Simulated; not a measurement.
Consider the redistribution: `F[SiH2][CH2][SnH2][F]` + `C[SiH2]C=O` → `O=C[SiH2][SiH2]F` + `C[CH2][SnH2][F]`.

Isolated molecules relaxed with PBE0-D4/def2-TZVP; ΔE leaves out vibrations. CCSD(T)/CBS adds triple-zeta CCSD(T) − MP2 to the extrapolated MP2 energy (def2 sets, frozen cores). Elements past krypton have def2 core potentials. For Sn outer-core shells are correlated without core-valence functions, which leaves a few kJ/mol of doubt a bond. One conformer a species, not always the lowest.

```csv
species,CCSD(T)/CBS(def2) energy (Eh)
`F[SiH2][CH2][SnH2][F]`,-744.44824
`C[SiH2]C=O`,-443.94476
`O=C[SiH2][SiH2]F`,-794.20499
`C[CH2][SnH2][F]`,-394.15776
```

Work out ΔE.

ΔE = (-794.20499) + (-394.15776) − (-744.44824) − (-443.94476) = 0.03025 Eh = +19.0 kcal/mol.

Largest T1 diagnostic among the species: 0.015.

From PBE to PBE0 (25 % exact exchange), in def2-TZVPP and without D4, ΔE moves by +1.3 kcal/mol.

Wall-clock times of runs on species here: PBE0-D4/def2-TZVP vibrational analysis (2 runs), 2.3 to 2.4 min each. They ran on 2 to 4 threads of Arm Neoverse V1 or Arm Neoverse V2. Shared hosts; development build.
